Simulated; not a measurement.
## Worked example: C2H6SZn → Zn(CH3)S + CH3

Gas-phase species: C2H6SZn `C[S][Zn][CH3]`, singlet; Zn(CH3)S, doublet; CH3 (methyl radical) `[CH3]`, doublet. 

Shapes, held fixed at every level: PBE0-D4/def2-TZVP. Programs: an electronic-structure code. Electronic energies: no zero-point or thermal term.

At wB97M-V/def2-TZVPP; 1 Eh = 2625.50 kJ/mol:

```
 species   energy (Eh)
 C2H6SZn  -2257.308067
Zn(CH3)S  -2217.368866
     CH3    -39.818990
```

Question: Work out ΔE of the reaction at this level.

Answer: 
1. Products less reactants: (-2217.368866) + (-39.818990) − [(-2257.308067)] = 0.120211 Eh = +315.6 kJ/mol.

Other levels give +169.8 (HF/def2-TZVPP) to +314.8 kJ/mol (wB97X-V/def2-TZVPP). No measured value is set beside it here. Open shells run unrestricted. Relativity is left out for Zn. The median of the other correlated levels is +294.6 kJ/mol.

Cost: 23 timed runs behind this (inputs of 4 to 10 atoms) took 0.4 s to 2.4 min of wall time each (median 5.5 s), on 2 to 4 threads of AMD EPYC 9R45 or Arm Neoverse V2 (where recorded). Some hosts were shared, and the program was a development build.
